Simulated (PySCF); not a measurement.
# Spinor energies of Mt⁶⁶⁺ (meitnerium, charge +66)

Start: [Kr] 4d7; 4d3/2 filled at m_j = -3/2, -1/2, +1/2, +3/2; 4d5/2 filled at m_j = +1/2, +3/2, +5/2. Calculated with PySCF 2.14 in an even-tempered Gaussian basis (15 s from 13 bohr⁻², ratio 2.8; 14 p from 17 bohr⁻², ratio 2.8; 9 d from 17 bohr⁻², ratio 2.8; 3 f from 66 bohr⁻², ratio 3): generalised Hartree-Fock with the X2C-1e Hamiltonian and a Gaussian nucleus; one run each with spin-orbit coupling (SO) switched off, then screened by Boettger's factors.

| spinor shell | electrons | ε, spin-free (eV) | ε, screened SO (eV) | weight of nominal j (screened SO) | rms radius, screened SO (bohr) |
| --- | --- | --- | --- | --- | --- |
| 1s1/2 | 2 | -182664.8 | -182403.5 | 1.000 | 0.0114 |
| 2s1/2 | 2 | -40048.4 | -39960.4 | 1.000 | 0.0467 |
| 2p1/2 | 2 | -31776.9 | -38906.3 | 1.000 | 0.0383 |
| 2p3/2 | 4 | -31776.9 | -29634.3 | 1.000 | 0.0504 |
| 3s1/2 | 2 | -13561.9 | -13530.3 | 1.000 | 0.120 |
| 3p1/2 | 2 | -11299.3 | -13048.1 | 1.000 | 0.112 |
| 3p3/2 | 4 | -11299.3 | -10742.5 | 1.000 | 0.135 |
| 3d3/2 | 4 | -9806.1 | -10045.4 | 1.000 | 0.116 |
| 4s1/2 | 2 | -6186.3 | -6174.7 | 1.000 | 0.250 |
| 4p1/2 | 2 | -5377.2 | -5967.8 | 1.000 | 0.244 |
| 4p3/2 | 4 | -5377.2 | -5184.9 | 1.000 | 0.281 |
| 4d3/2 | 4 | -4802.7 | -4879.7 | 0.999 | 0.265 |
| 4d5/2 | 3 | -4802.7 | -4741.0 | 0.999 | 0.274 |

**Question.** Where does 3d5/2 lie, and what is the 3d spin-orbit splitting (screened SO)?

**Answer.** At -9625.9 eV, 419.54 eV above 3d3/2.

```csv
quantity,spin-free,screened SO
E (hartree),-39924.03126,-40227.00678
M_J,9/2,9/2
⟨J²⟩,24.750,24.751
⟨L²⟩,12.000,17.172
⟨S²⟩,3.750,2.824
```

Each row is a mean over spinors that exchange with the open shell spreads, by up to 34.665 eV (4p3/2).

Breit and QED terms are absent; they matter most for the inner s and p1/2 levels.

Densities and radii are taken from the X2C orbitals without a picture-change correction, which distorts them close to the nucleus.

Without spin-orbit coupling the j labels of p, d and f shells carry no meaning; the spin-free column gives the mean over the occupied spinors of each nl shell.

Timing: of two timed runs behind this, the shorter took 5.3 s of wall time and the longer 11 s, on one thread of AMD EPYC 9R45. The hosts were shared with other jobs. Work shared with other runs, such as the integrals, isn't counted.
